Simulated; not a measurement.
Problem. Coulomb parameter of the 5f shell of the americium ion Am+ in the model configuration [Rn] 5f6 7s1 7p1, as a second difference U = [E(n + 1) + E(n - 1) - 2 E(n)] / (1)^2 with all orbitals relaxed. "Bare": the charge of the atom changes with n. "Screened": the 7p shell takes up the change at fixed total charge, which measures U(5f,5f) + U(7p,7p) - 2 U(5f,7p). Calculated with a radial shooting solver on a logarithmic mesh with Libxc functionals: Dirac Kohn-Sham, PBEsol, spin-unpolarised, spherical densities, finite nucleus; open shells are shared between the two j in proportion to 2j + 1; Fermi nuclear charge, rms radius 5.9048 fm. Estimate both.

Solution. U(bare) = 12.150 eV, U(screened by 7p) = 5.110 eV, against the Slater integral F0(5f,5f) = 19.408 eV with frozen orbitals.

Run times: 5 timed runs behind this took 0.23 to 0.25 s of wall time each (median 0.23 s), on one thread (processor not recorded).
